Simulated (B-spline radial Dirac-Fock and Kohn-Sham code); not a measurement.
Ra³⁺: N7-O45O45 lines in intermediate coupling

System: radium as Ra³⁺ in the configuration 1s2 2s2 2p6 3s2 3p6 3d10 4s2 4p6 4d10 4f14 5s2 5p6 5d10 6s2 6p5.

The run's input, task.json:

```json
{"items": [{
  "Z": 88,
  "q": 3,
  "cfg": [[1, 0, 2], [2, 0, 2], [2, 1, 6], [3, 0, 2], [3, 1, 6], [3, 2, 10], [4, 0, 2], [4, 1, 6], [4, 2, 10], [4, 3, 14], [5, 0, 2], [5, 1, 6], [5, 2, 10], [6, 0, 2], [6, 1, 5]],
  "A": 226,
  "rrms": 5.7211,
  "do": ["binding", "quiet", "double"]
}]}
```

Command: `python xray_run.py task.json out`

Level of theory: Dirac-Fock energy differences between relaxed states, corrected for Breit and QED terms; a B-spline atomic structure program. The two-hole levels come from diagonalising the Coulomb interaction among the jj configurations; intensities are independent-particle Coulomb rates. Kinetic energies are from the vacuum level. Electron correlation is not included. Open outer shells are spectators and are not coupled to the holes.

```
kinetic energy (eV)  J  leading jj holes (weight)  leading LS term (weight)  intensity (%)
              78.28  0                O4O4 (0.93)                ¹S0 (0.66)            6.9
              83.30  2                O4O4 (0.96)                ³F2 (0.48)            2.2
              87.01  4                O4O5 (0.97)                ¹G4 (0.92)           30.9
              87.49  1                O4O5 (1.00)                ³P1 (1.00)            5.8
              88.37  2                O4O5 (0.95)                ³P2 (0.51)            7.7
              90.07  3                O4O5 (1.00)                ³F3 (1.00)            5.7
              90.39  0                O5O5 (0.93)                ³P0 (0.66)            9.1
              93.66  2                O5O5 (0.99)                ¹D2 (0.49)           17.5
              95.38  4                O5O5 (0.97)                ³F4 (0.92)           14.3
```

The strongest line, by its leading LS label ¹G4, lies at 87.01 eV. The mean weight of the leading component is 0.97 in jj and 0.74 in LS coupling, so jj labels describe these levels better.

Run: 100 s of CPU time on 1 thread of Neoverse-N1 (shared host), peak memory 0.68 GiB.

Values without a named source are computed, but for edge energies of neutral atoms, which are taken from tables.
